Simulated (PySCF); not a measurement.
Compounds:
1. `InChI=1S/C7H7OP/c1-6-2-3-9-7(4-6)5-8/h2-5H,1H3`
2. SMILES C(F)(F)/C=C\CN[SiH3], C₄H₉F₂NSi
3. SMILES FC1CPC1, C₃H₆FP
4. `Cc1ccc(C=O)cp1`, C₇H₇OP
5. SMILES FC(CC/C=C/CF)(F)F, C₆H₈F₄
6. `[SiH3]CP1CCOCC1`, C₅H₁₃OPSi
7. SMILES o1ccc(P(C#C)C)c1, C₇H₇OP

How the numbers were obtained: geometry: GFN2-xTB, GIAO PBE0/pcSseg-1 shieldings, in PySCF 2.14 (in vacuum, averaged over atoms made equivalent by symmetry, fast rotation or ring inversion, non-relativistic, one conformer).

Referencing at the same level of theory: TMS for ¹H (σref 31.72), ¹³C (σref 186.93). Shifts are as computed. Against solution values, carbons near 30 ppm lie about +3 ppm off and those near 130 ppm about +5 ppm. Of 1211 compounds with measured shifts, 218 miss one by over three times the rms of a fit or turn the order of signals round; such compounds aren't used in these exercises. OH and NH positions are gas-phase values without hydrogen bonding to other molecules.

(1) Which show a ¹H signal between 6.5 and 9 ppm from a carbon-bound hydrogen?

(2) Which show a ¹³C signal above 185 ppm?

(3) Which show a ¹³C signal between 160 and 185 ppm?

(4) Which give exactly 3 ¹³C signals?

Results:

(1) 1 (8.16, 8.07: hydrogen on an aromatic CH); 2 (8.10: hydrogen on an allylic sp3 CH bonded to 2 F); 4 (8.68, 8.33: hydrogen on an aromatic CH); 7 (7.55, 7.28, 6.97: hydrogen on an aromatic CH next to the ring oxygen, hydrogen on an aromatic CH).

(2) 1 (197.3: aldehyde carbonyl carbon); 4 (196.9, 189.1: aldehyde carbonyl carbon, substituted aromatic carbon).

(3) 1 (175.8, 168.8: substituted aromatic carbon, aromatic CH); 4 (172.1: aromatic CH).

(4) 6 (δ 70.6, 36.1, 14.3).

Run times: 7 timed runs behind this (PBE0/pcSseg-1 NMR shielding; inputs of 11 to 21 atoms) took 8.8 to 98 s of wall time each (median 70 s), on one thread of various Arm Neoverse and Intel Xeon processors (where recorded). Some hosts were shared, so the times are rough.
